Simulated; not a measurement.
Values are calculated unless marked as measured or tabulated.
Es LXXIII, configuration [Ar] 3d9 (the NIST ground configuration). Code: a radial shooting solver on a logarithmic mesh with Libxc functionals. Model: scalar-relativistic Kohn-Sham, PBEsol, spin-polarised, spherical densities, finite nucleus; open shells are filled with parallel spins first (spin-orbit coupling, left out, can overturn this in heavy ions); Fermi nuclear charge, rms radius 5.85 fm (estimated from 0.836 A^(1/3) + 0.57 fm).

Normalised radial functions P(r) = r R(r), r in bohr:

r	3s up	3d up
0.0008699	0.6660	0.0001
0.0009653	0.7075	0.0001
0.00108	0.7537	0.0002
0.001198	0.7978	0.0003
0.00134	0.8465	0.0003
0.001487	0.8924	0.0004
0.001663	0.9420	0.0006
0.001845	0.9877	0.0008
0.002048	1.0326	0.0010
0.00229	1.0789	0.0014
0.002541	1.1191	0.0018
0.002842	1.1581	0.0024
0.003154	1.1891	0.0032
0.0035	1.2135	0.0042
0.003914	1.2304	0.0056
0.004343	1.2355	0.0073
0.004858	1.2272	0.0097
0.00539	1.2042	0.0127
0.005981	1.1640	0.0167
0.00669	1.0989	0.0222
0.007423	1.0156	0.0289
0.008303	0.8987	0.0384
0.009213	0.7629	0.0499
0.01031	0.5860	0.0659
0.01143	0.3928	0.0851
0.01269	0.1728	0.1096
0.01419	-0.0914	0.1433
0.01575	-0.3573	0.1830
0.01761	-0.6577	0.2370
0.01954	-0.9397	0.2997
0.02169	-1.2120	0.3768
0.02426	-1.4772	0.4786
0.02691	-1.6787	0.5930
0.0301	-1.8250	0.7403
0.0334	-1.8746	0.9009
0.03736	-1.8140	1.1005
0.04146	-1.6370	1.3099
0.046	-1.3359	1.5397
0.05145	-0.8751	1.8043
0.05709	-0.3346	2.0577
0.06386	0.3377	2.3261
0.07085	1.0040	2.5564
0.07862	1.6603	2.7522
0.08794	2.2933	2.9051
0.09758	2.7560	2.9760
0.1091	3.0693	2.9609
0.1211	3.1617	2.8545
0.1344	3.0612	2.6602
0.1503	2.7639	2.3646
0.1668	2.3598	2.0300
0.1865	1.8543	1.6355
0.207	1.3826	1.2686
0.2315	0.9296	0.9049
0.2569	0.5928	0.6189
0.285	0.3471	0.3943
0.3188	0.1756	0.2220
0.3538	0.0837	0.1188
0.3957	0.0332	0.0542
0.4391	0.0123	0.0234

3s up: eigenvalue -11640.8 eV, 2 radial nodes at r = 0.0137, 0.0605 bohr, <r> = 0.129 bohr, 90 % of the charge inside 0.189 bohr. 3d up: eigenvalue -9181.7 eV, 0 radial nodes, <r> = 0.121 bohr, 90 % of the charge inside 0.186 bohr.

Timing: the calculation behind this needed 0.13 s (wall time) on one thread (processor not recorded).
